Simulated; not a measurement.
Basis sets compared for W(NCH)(CO)5 (C₆HNO₅W). Total charge 0; singlet. Geometry r2SCAN-D4/def2-SVP. The program on 6 threads of Intel Xeon 6975P-C on a shared host; times are rough, and most runs start from earlier orbitals.

| atom | x (Å) | y (Å) | z (Å) |
| --- | --- | --- | --- |
| W1 | -0.049 | -0.148 | 0.278 |
| N2 | 0.285 | 0.852 | -1.603 |
| C3 | 0.466 | 1.391 | -2.616 |
| H4 | 0.633 | 1.892 | -3.557 |
| C5 | -0.364 | -1.083 | 2.038 |
| O6 | -0.544 | -1.619 | 3.047 |
| C7 | 1.695 | -1.231 | 0.028 |
| O8 | 2.662 | -1.844 | -0.091 |
| C9 | -1.798 | 0.923 | 0.550 |
| O10 | -2.774 | 1.508 | 0.722 |
| C11 | -1.111 | -1.636 | -0.689 |
| O12 | -1.706 | -2.476 | -1.207 |
| C13 | 1.009 | 1.329 | 1.265 |
| O14 | 1.595 | 2.141 | 1.835 |

In the def2 sets W takes a core potential; there is no spin–orbit coupling.

```csv
level,functions,energy (Eh),HOMO (eV),LUMO (eV),wall time
PBE-D4/def2-SVP,205,-726.1943,-5.51,-2.55,1.5 s
PBE0-D4/def2-SVP,205,-726.0848,-6.34,-1.78,2.4 s
```

Q: Estimate the rows for PBE-D4/def2-TZVP, PBE0-D4/def2-TZVP.

A: 
```json
{"level": "PBE-D4/def2-TZVP", "functions": "418", "energy (Eh)": "-726.9765", "HOMO (eV)": "-5.62", "LUMO (eV)": "-2.70", "wall time": "2.9 s"}
{"level": "PBE0-D4/def2-TZVP", "functions": "418", "energy (Eh)": "-726.8699", "HOMO (eV)": "-6.37", "LUMO (eV)": "-1.86", "wall time": "6 s"}
```
